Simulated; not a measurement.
All-electron atom: Ra XLIII in [Kr] 4d10. All-electron calculation, scalar-relativistic Kohn-Sham, SCAN, spin-polarised, spherical densities, finite nucleus; meta-GGA in the generalised Kohn-Sham scheme; Fermi nuclear charge, rms radius 5.7211 fm. Program: a radial shooting solver on a logarithmic mesh with Libxc functionals.

Radial electron density D(r) = 4 pi r^2 rho(r):

r (bohr)   D(r) (e/bohr)
0.0008358          13.68
0.00108            19.44
0.001395           27.24
0.001787           37.16
0.002309           50.14
0.002982           65.83
0.003852           83.44
0.004976           101.2
0.006428           116.0
0.008303           124.5
0.01073            124.2
0.01374            117.3
0.01775            110.9
0.02293            116.5
0.02963            138.9
0.03827            164.8
0.04943            169.4
0.06386            148.3
0.08249            136.1
0.1057             152.1
0.1365             152.0
0.1764             101.7
0.2278             66.70
0.2943             76.53
0.3802             62.70
0.4911             23.21
0.6344             3.358
0.8129            0.1770
1.05            0.002172

D(r) has 4 maxima, at r = 0.00936, 0.0453, 0.121, 0.311 bohr, and minima at 0.0185, 0.0799, 0.233 bohr, inside which lie 1.85, 10.97, 29.00 electrons.

The run behind this took 0.18 s (wall time) on one thread (processor not recorded).
